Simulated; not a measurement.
Gas-phase electronic energies from the program, PBE0-D4/def2-TZVP geometries. CBS: MP2 limit from def2 TZ/QZ plus the TZ coupled-cluster correction, frozen cores. DFT in def2-TZVPP. B3LYP here is the variant with VWN-RPA as its local correlation; programs differ in this. Elements past krypton have def2 core potentials. For Y outer-core shells are correlated without core-valence functions, which leaves a few kJ/mol of doubt a bond. Scalar relativity is left out up to krypton. Each species was taken in one conformer, which may not be the lowest.

Reaction (redistribution): `[NH2][Y]([Cl])[Cl]` + `F[CH2][Zn][F]` → `[F][Y]([Cl])[Cl]` + `N[CH2][Zn][F]`

```
             level  ΔE (kJ/mol)  difference from CCSD(T)/CBS
            PBE-D4       -135.6                          4.8
         r2SCAN-D4       -135.4                          5.0
           PBE0-D4       -137.0                          3.4
          B3LYP-D4       -134.4                          6.0
           ωB97X-V       -138.2                          2.2
           ωB97M-V       -136.0                          4.4
            B2PLYP       -135.7                          4.7
               PBE       -134.7                          5.7
            r2SCAN       -135.3                          5.1
              PBE0       -136.4                          4.0
             B3LYP       -132.7                          7.7
     HF/def2-TZVPP       -130.6                          9.8
    MP2/def2-TZVPP       -139.7                          0.7
SCS-MP2/def2-TZVPP       -135.9                          4.5
   CCSD/def2-TZVPP       -132.6                          7.8
CCSD(T)/def2-TZVPP       -132.9                          7.5
     HF/def2-QZVPP       -134.7                          5.7
    MP2/def2-QZVPP       -145.4                         -5.0
SCS-MP2/def2-QZVPP       -141.6                         -1.2
      HF/CBS(def2)       -135.2                          5.2
     MP2/CBS(def2)       -147.2                         -6.8
    CCSD/CBS(def2)       -140.1                          0.3
       CCSD(T)/CBS       -140.4                            0
```

Largest T1 diagnostic among the species: 0.016.

Wall times of runs on species here (4 to 8 atoms): PBE-D4/def2-TZVPP single point (4 runs), 1.2 to 2.6 s each on 2 to 4 threads; B3LYP-D4/def2-TZVPP single point (4 runs), 2.1 to 4.8 s each on 2 to 4 threads; MP2/def2-QZVPP single point (2 runs), 3.9 to 8 s each on 4 threads; B97M-V/def2-TZVPP single point (3 runs), 5 to 12 s each on 2 to 4 threads; PBE0-D4/def2-TZVP relaxation (4 runs), 7 to 23 s each on 2 to 4 threads; PBE0-D4/def2-TZVP vibrational analysis (3 runs), 16 to 61 s each on 2 to 4 threads. They ran on Arm Neoverse V1 or Arm Neoverse V2 (where recorded). Some hosts were shared, so the times are rough. The program was a development build.
